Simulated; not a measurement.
Calculated with an electronic-structure code (gas phase, PBE0-D4/def2-TZVP geometries, no zero-point term in ΔE). CCSD(T)/CBS is the MP2 limit (def2-TZVPP, def2-QZVPP) plus CCSD(T) − MP2 in def2-TZVPP, frozen cores. This one scheme is used for every species. DFT in def2-TZVPP. B3LYP here is the variant with VWN-RPA as its local correlation; programs differ in this. One conformer a species, not always the lowest.

Reaction (cleavage of the B–Si bond): `OB[SiH]1C[SiH2]1` + `OBF` → `OBOBF` + `C1[SiH2][SiH2]1`

```tsv
level	ΔE (kcal/mol)	difference from CCSD(T)/CBS
PBE-D4	-23.8	4.1
r2SCAN-D4	-27.4	0.5
PBE0-D4	-25.8	2.1
B3LYP-D4	-28.4	-0.5
ωB97X-V	-28.4	-0.5
ωB97M-V	-28.9	-1.0
B2PLYP	-29.1	-1.2
PBE	-24.3	3.6
r2SCAN	-27.6	0.3
PBE0	-26.3	1.6
B3LYP	-29.2	-1.3
HF/def2-TZVPP	-35.4	-7.5
MP2/def2-TZVPP	-28.1	-0.2
SCS-MP2/def2-TZVPP	-29.1	-1.2
CCSD/def2-TZVPP	-28.9	-1.0
CCSD(T)/def2-TZVPP	-27.7	0.2
HF/def2-QZVPP	-35.7	-7.8
MP2/def2-QZVPP	-28.4	-0.5
SCS-MP2/def2-QZVPP	-29.4	-1.5
HF/CBS(def2)	-35.8	-7.9
MP2/CBS(def2)	-28.4	-0.5
CCSD/CBS(def2)	-29.1	-1.2
CCSD(T)/CBS	-27.9	0
```

Largest T1 diagnostic among the species: 0.015.

From PBE to PBE0 (25 % exact exchange), in def2-TZVPP and without D4, ΔE moves by −2.1 kcal/mol. In def2-TZVPP, CCSD(T) changes the Hartree–Fock value by +7.7 kcal/mol (the triples alone add +1.2 kcal/mol) and MP2 changes it by +7.2 kcal/mol.

CCSD(T)/CBS has its own doubt, a few kJ/mol and more with outer-core shells, so smaller differences from it don't rank the levels.

Wall-clock times of runs on species here (5 to 12 atoms): PBE-D4/def2-TZVPP single point (4 runs), 1.7 to 2.3 s each on 2 to 4 threads; CCSD(T)/def2-QZVPP single point, 80 s on 2 threads. They ran on various AMD EPYC, Arm Neoverse and Intel Xeon processors (where recorded). Some hosts were shared with other jobs. The program was a development build.
